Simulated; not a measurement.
Species: Cm LXX. Configuration: [Ar] 3d9.

All-electron calculation, scalar-relativistic Kohn-Sham, PBEsol, spin-polarised, spherical densities, finite nucleus; open shells are filled with parallel spins first (spin-orbit coupling, left out, can overturn this in heavy ions); Fermi nuclear charge, rms radius 5.8153 fm. Program: a radial shooting solver on a logarithmic mesh with Libxc functionals.

Energy parts (hartree):
| part | energy |
|---|---|
| total | -26594.4246 |
| kinetic | 32579.3468 |
| electron-nucleus | -62489.1387 |
| Hartree | 3634.2520 |
| exchange-correlation | -318.8847 |

Orbitals (lengths in bohr, moments of r in powers of bohr):
orbital  occ.  eigenvalue (hartree)      <r>
1s up       1             -4904.505  0.01281
1s down     1             -4904.501  0.01281
2s up       1             -1071.316  0.05358
2s down     1             -1071.120  0.05357
2p up       3             -908.4295  0.05046
2p down     3             -908.2558  0.05045
3s up       1             -391.5212   0.1355
3s down     1             -391.2740   0.1355
3p up       3             -345.9271   0.1393
3p down     3             -345.6900   0.1394
3d up       5             -311.3201   0.1259
3d down     4             -311.0274   0.1260

The highest occupied level is 3d down at -8463.5 eV. The electron density at the nucleus is 9.554e+06 e/bohr^3 (large components only). Spin moment in Bohr magnetons: 1. For comparison, the ionisation energy in NIST's Atomic Spectra Database is 8440 eV (theoretical). In exact Kohn-Sham theory the highest level is minus the ionisation energy, but local and semilocal functionals leave it too shallow, through self-interaction and a potential that decays too fast; potentials with the right tail come closer. The spin density at the nucleus is -89.2 e/bohr^3 (1s -15.1, 2s -195.5, 3s 121.4).

Run time: the calculation behind this needed 0.15 s of wall time on one thread (processor not recorded).
